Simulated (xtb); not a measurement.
Species: H2BN, SMILES `B[N]` (charge 0, multiplicity 3).

Problem. Give a relaxed geometry from GFN2-xTB (xtb).

Solution. This is not unique; one that fits is the end point of this relaxation (other conformers can exist; outside a Z-matrix the atoms follow the SMILES, hydrogens last).
Z-matrix (Å, degrees):
```
B
N 1 1.3119
H 1 1.1841 2 118.71
H 1 1.1841 3 122.58 2 179.98
```
